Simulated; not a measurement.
Ge(vinyl)3(tBu) (C10H18Ge). Charge 0, multiplicity 3. Geometry PBE-D4/def2-SVP, that of the neutral singlet; atoms count from 1.

```
atom    x (Å)    y (Å)    z (Å)
 Ge1   0.0919  -0.3788   0.3878
  C2  -0.8530   0.0787   2.0434
  C3  -2.1755  -0.0916   2.2345
  H4  -0.2551   0.5251   2.8603
  H5  -2.8233  -0.5389   1.4600
  H6  -2.6745   0.2022   3.1757
  C7  -0.8761  -1.7796  -0.5829
  C8  -1.5033  -2.8124   0.0127
  H9  -0.8851  -1.7278  -1.6878
 H10  -1.5300  -2.9241   1.1110
 H11  -2.0204  -3.5982  -0.5670
 C12   1.8881  -1.0221   0.8374
 C13   2.3408  -2.2513   0.5278
 H14   2.5642  -0.3282   1.3719
 H15   1.7061  -2.9853   0.0018
 H16   3.3615  -2.5852   0.7899
 C17   0.2409   1.2621  -0.7648
 C18   0.9577   2.3600   0.0361
 C19  -1.1766   1.7178  -1.1393
 C20   1.0477   0.9071  -2.0219
 H21   1.0503   3.2878  -0.5729
 H22   0.4033   2.6265   0.9599
 H23   1.9848   2.0588   0.3299
 H24  -1.7836   1.9525  -0.2405
 H25  -1.7223   0.9444  -1.7192
 H26  -1.1380   2.6366  -1.7674
 H27   0.5516   0.1207  -2.6284
 H28   2.0655   0.5428  -1.7714
 H29   1.1622   1.8007  -2.6767
```

At PBE0-D4/def2-SVP a singlet of charge 0 lies 4.05 eV below the triplet at the same geometry.

Question: Estimate the Mulliken populations from the PBE0/def2-SVP orbitals of the program.

Answer: 
```json
{"atom": "Ge1", "charge (e)": "0.65", "spin (α − β)": "-0.05"}
{"atom": "C2", "charge (e)": "-0.26", "spin (α − β)": "1.03"}
{"atom": "C3", "charge (e)": "-0.09", "spin (α − β)": "1.09"}
{"atom": "H4", "charge (e)": "0.06", "spin (α − β)": "-0.05"}
{"atom": "H5", "charge (e)": "0.06", "spin (α − β)": "-0.06"}
{"atom": "H6", "charge (e)": "0.06", "spin (α − β)": "-0.06"}
{"atom": "C7", "charge (e)": "-0.28", "spin (α − β)": "0.01"}
{"atom": "C8", "charge (e)": "-0.08", "spin (α − β)": "0.00"}
{"atom": "H9", "charge (e)": "0.06", "spin (α − β)": "0.00"}
{"atom": "H10", "charge (e)": "0.07", "spin (α − β)": "0.00"}
{"atom": "H11", "charge (e)": "0.06", "spin (α − β)": "0.00"}
{"atom": "C12", "charge (e)": "-0.25", "spin (α − β)": "0.01"}
{"atom": "C13", "charge (e)": "-0.08", "spin (α − β)": "0.01"}
{"atom": "H14", "charge (e)": "0.06", "spin (α − β)": "0.00"}
{"atom": "H15", "charge (e)": "0.06", "spin (α − β)": "0.00"}
{"atom": "H16", "charge (e)": "0.05", "spin (α − β)": "0.00"}
{"atom": "C17", "charge (e)": "-0.51", "spin (α − β)": "0.06"}
{"atom": "C18", "charge (e)": "0.00", "spin (α − β)": "0.00"}
{"atom": "C19", "charge (e)": "0.00", "spin (α − β)": "0.00"}
{"atom": "C20", "charge (e)": "0.00", "spin (α − β)": "0.00"}
{"atom": "H21", "charge (e)": "0.03", "spin (α − β)": "0.00"}
{"atom": "H22", "charge (e)": "0.04", "spin (α − β)": "0.01"}
{"atom": "H23", "charge (e)": "0.04", "spin (α − β)": "0.00"}
{"atom": "H24", "charge (e)": "0.05", "spin (α − β)": "0.00"}
{"atom": "H25", "charge (e)": "0.04", "spin (α − β)": "0.00"}
{"atom": "H26", "charge (e)": "0.03", "spin (α − β)": "0.00"}
{"atom": "H27", "charge (e)": "0.04", "spin (α − β)": "0.00"}
{"atom": "H28", "charge (e)": "0.05", "spin (α − β)": "0.00"}
{"atom": "H29", "charge (e)": "0.03", "spin (α − β)": "0.00"}
```
Mulliken values and Mayer orders depend strongly on the basis.

Question: Where does the spin sit?

Answer: Summed by element: Ge -0.05, C 2.21, H -0.16, of 2 unpaired in all. Largest on single atoms: C3 1.09, C2 1.03, H6 -0.06.

Question: And the Mayer bond orders between bonded heavy atoms (over 0.3)?

Answer: Ge1–C2 1.01 (1.96 Å); Ge1–C7 0.93 (1.96 Å); Ge1–C12 0.95 (1.96 Å); Ge1–C17 0.84 (2.01 Å); C2–C3 0.96 (1.35 Å); C7–C8 1.98 (1.35 Å); C12–C13 1.98 (1.35 Å); C17–C18 1.02 (1.54 Å); C17–C19 1.02 (1.54 Å); C17–C20 1.02 (1.54 Å).
